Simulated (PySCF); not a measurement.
# Exercise with solution: oscillator strength and radiative lifetime

In(H)(F)2(NH3) (F2H4InN), SMILES N.[F][InH][F] (of its parts, which are bonded in the computed structure), neutral, multiplicity 1.

Geometry optimised at B3LYP-D3(BJ)/def2-SVP. The def2 effective core potentials stand for the cores of In; spin–orbit coupling is left out.

TDDFT-CAM-B3LYP/def2-SVPD run with PySCF puts the first singlet state with f over 0.02 at 7.46 eV (vertical), with the transition dipole (-0.247, 0.913, 0.000) in atomic units.

Q: Find the oscillator strength, the wavelength and the radiative lifetime that this transition would have in vacuum if emission retraced absorption.

A: 
|μ|² = 0.8946 au, so |μ| = 2.40 D. ΔE = 7.46/27.211 = 0.2741 hartree. f = (2/3) ΔE |μ|² = 0.163 (the program prints 0.164).
λ = 1239.84/7.46 = 166 nm; ν = 60169 cm⁻¹.
Einstein's coefficient A = 0.6670 ν² f s⁻¹ (ν in cm⁻¹) = 3.9e8 s⁻¹, so τ = 1/A = 2.5 ns. This state is S1. The figure is the radiative limit of this one transition; relaxation, internal conversion, crossing to triplets and a medium change what is measured.
